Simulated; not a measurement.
Trend from V to Db: ionisation energy by Delta-SCF between NIST ground configurations, and size. Method: scalar-relativistic Kohn-Sham, PBE, spin-polarised, spherical densities, finite nucleus; open shells are filled with parallel spins first (spin-orbit coupling, left out, can overturn this in heavy ions); Fermi nuclear charge, rms radius of each element as measured or else 0.836 A^(1/3) + 0.57 fm; computed with a radial shooting solver on a logarithmic mesh with Libxc functionals.

species,configuration,IE (eV),NIST (eV),kind,-e(HOMO) (eV),outermost,<r> outermost (bohr),r at 0.001 e/bohr^3 (bohr)
V,[Ar] 3d3 4s2,5.966,6.746,exp.,4.283 (4s),4s,3.48,4.73
Nb,[Kr] 4d4 5s1,7.163,6.759,exp.,3.713 (4d),5s,3.61,4.75
Ta,[Xe] 4f14 5d3 6s2,7.374,7.550,exp.,4.207 (5d),6s,3.42,4.88
Db,[Rn] 5f14 6d3 7s2,7.173,6.8,theory,3.458 (6d),7s,3.21,4.88

Reference values: NIST Atomic Spectra Database (exp. = measured, semi-emp. = semi-empirical, theory = theoretical value adopted there). Open shells are spherical and high-spin; term and fine-structure splittings are not resolved. Spin-orbit splitting is averaged out at the scalar-relativistic level.

Timing: 8 timed runs behind this took 0.15 to 0.42 s of wall time each (median 0.27 s), on one thread (processor not recorded).
